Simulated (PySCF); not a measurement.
Someone meant to run SVWN5/pcseg-1 (PySCF) on F4Se, triplet, at a GFN2-xTB geometry (a higher spin typed on purpose: for a closed-shell molecule this is an excited state).

Input for PySCF:
```python
from pyscf import gto, scf, dft

mol = gto.M(
    atom='''
Se    0.00000000   -0.00000000    0.00000000
F     1.11281369    1.52176867   -0.00787047
F     1.52178892   -1.11279517    0.00644471
F    -1.11281369   -1.52176867    0.00787047
F    -1.52178892    1.11279517   -0.00644471
''',
    basis='pcseg-1',
    spin=2,
    verbose=4,
    charge=1,
)

mf = dft.UKS(mol)
mf.xc = 'lda,vwn'
mf.kernel()
```

It wrote (shortened):

```
Traceback (most recent call last):
  File "input.py", line 3, in <module>
  File "site-packages/pyscf/gto/mole.py", line 119, in M
  File "site-packages/pyscf/gto/mole.py", line 2604, in build
  File "site-packages/pyscf/gto/mole.py", line 2392, in nelec
RuntimeError: Electron number 69 and spin 2 are not consistent
Note mol.spin = 2S = Nalpha - Nbeta, not 2S+1
```

Q: Find the mistake and give the fix.

A: The charge was typed as 1. The program stops before any SCF cycle: `RuntimeError: Electron number 69 and spin 2 are not consistent`. Mend: charge=0.
```diff
     spin=2,
-    charge=1,
 )
```
The mended run converges to -2794.54002 Eh.
